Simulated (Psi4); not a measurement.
C2H7OSi, charge -1, triplet, at a GFN2-xTB geometry of the parent state (a state made from the parent by changing its charge; the spin is typed, not shown lowest) (a gas-phase anion, which may not be bound at this level).

Psi4 was given this input:
```
memory 2 GB

molecule mol {
-1 3
C    -1.360987   -1.080381   -0.119988
Si   -0.041221    0.317305   -0.215302
C     1.613795   -0.652730   -0.059269
O    -0.229504    1.488079    0.763279
H    -1.202098   -1.878083   -0.844687
H    -1.380467   -1.536679    0.868932
H    -2.352737   -0.667844   -0.300680
H    -0.060560    0.660443   -1.684594
H     1.721419   -1.090756    0.932246
H     2.455652    0.023403   -0.202535
H     1.715059   -1.458717   -0.785145
}

set {
  basis 6-31g
  reference uks
}

energy('blyp')
print_variables()
```

Question: What <S^2> does Psi4 1.11 with BLYP/6-31G give?

Answer: 2.003

Question: Predict the nuclear repulsion energy from BLYP/6-31G.

Answer: 169.3598 Eh

Question: What number of basis functions does BLYP/6-31G give?

Answer: 54

Question: What total energy does BLYP/6-31G give?

Answer: -444.790450 Ha

A gas-phase anion may not be bound at this level; its values then depend on the basis.

These values belong to the state on which the SCF converged, which isn't shown to be the lowest.
